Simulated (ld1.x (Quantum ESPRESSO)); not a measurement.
Mo: RRKJ pseudisation with LDA (PZ), fully relativistic reference atom.

molybdenum (Mo), norm-conserving RRKJ (Kleinman–Bylander form), made with ld1.x (Quantum ESPRESSO) 7.5 (LDA (PZ), fully relativistic). Core [Ar] 3d10, reference 4s2 4p6 4d5 5s0.75 5p0.25. Waves: 4s (bound): rc 1.85 bohr; 4p (bound): rc 1.35 bohr; 4d (bound): rc 1.70 bohr; 4f channel at -0.1 Ry: rc 1.85 bohr. Local part: all-electron potential smoothed inside 1.25 bohr (lloc = -1). Core correction: none. rho0 = 0.01.

Open shells are filled in proportion to 2j + 1 (rel_dist='average').

Occupied shells without a wave of their own: 5p, 5s. They enter only through the test configuration that unscreens the potential.

All-electron outer shells of the reference configuration (LDA (PZ), scalar-relativistic, ld1.x):

```
shell  level (eV)  outermost node (bohr)  outermost maximum (bohr)
   3p     -379.25                   0.17                      0.38
   3d     -221.67                      –                      0.32
   4s      -64.78                   0.51                      0.99
   4p      -38.95                   0.52                      1.06
   5s       -4.58                   1.34                      2.89
   4d       -4.27                   0.53                      1.38
   5p       -1.38                   1.54                      4.00
```

Results:

| Item | Value |
| --- | --- |
| Largest excitation error | -316 meV (all-electron minus pseudo) for 4s2 4p6 4d4 5s0 5p0, out of 7 test configurations |

A Bessel basis up to 400 Ry misses an occupied level by 0.07 Ry, so cutoffs and ghosts were not judged.

Generation and tests took about 3.7 s on one core of a shared server CPU.
